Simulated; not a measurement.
HfCp2(OH)2 (C10H12HfO2). Charge 0, multiplicity 1. Geometry PBE-D4/def2-SVP; atoms count from 1.

```xyz
25

Hf    0.315    0.302   -0.293
C    -1.619    0.494    1.374
C    -1.644    1.687    0.602
C    -0.464    2.433    0.902
C     0.285    1.700    1.866
C    -0.417    0.493    2.150
H    -2.389   -0.287    1.380
H    -2.414    1.975   -0.124
H    -0.180    3.389    0.445
H     1.245    1.998    2.307
H    -0.098   -0.285    2.854
C     1.214   -1.726   -1.579
C    -0.140   -1.574   -1.993
C    -0.978   -1.827   -0.868
C    -0.137   -2.161    0.239
C     1.215   -2.093   -0.199
H     2.106   -1.564   -2.197
H    -0.486   -1.296   -2.996
H    -2.075   -1.791   -0.863
H    -0.476   -2.430    1.247
H     2.106   -2.260    0.417
O    -0.116    1.436   -1.886
H     0.240    1.227   -2.766
O     2.282    0.641   -0.124
H     2.625    1.521    0.105
```

In the def2 sets Hf takes a core potential; there is no spin–orbit coupling.

Question: Estimate the Mulliken populations from the PBE0/def2-TZVP orbitals of the program.

Answer: 
| atom | charge (e) | d electrons |
| --- | --- | --- |
| Hf1 | 0.81 | 2.06 |
| C2 | -0.18 | – |
| C3 | -0.11 | – |
| C4 | -0.13 | – |
| C5 | -0.18 | – |
| C6 | -0.17 | – |
| H7 | 0.13 | – |
| H8 | 0.14 | – |
| H9 | 0.14 | – |
| H10 | 0.13 | – |
| H11 | 0.14 | – |
| C12 | -0.13 | – |
| C13 | -0.18 | – |
| C14 | -0.17 | – |
| C15 | -0.18 | – |
| C16 | -0.11 | – |
| H17 | 0.14 | – |
| H18 | 0.13 | – |
| H19 | 0.14 | – |
| H20 | 0.13 | – |
| H21 | 0.14 | – |
| O22 | -0.62 | – |
| H23 | 0.31 | – |
| O24 | -0.62 | – |
| H25 | 0.31 | – |
Mulliken values and Mayer orders depend strongly on the basis.

Question: And the Mayer bond orders between bonded heavy atoms (over 0.3)?

Answer: Hf1–C15 0.30 (2.56 Å); Hf1–O22 1.14 (2.00 Å); Hf1–O24 1.14 (2.00 Å); C2–C3 1.29 (1.42 Å); C2–C6 1.22 (1.43 Å); C3–C4 1.29 (1.43 Å); C4–C5 1.28 (1.42 Å); C5–C6 1.32 (1.43 Å); C12–C13 1.28 (1.42 Å); C12–C16 1.28 (1.43 Å); C13–C14 1.31 (1.43 Å); C14–C15 1.22 (1.43 Å); C15–C16 1.29 (1.42 Å).
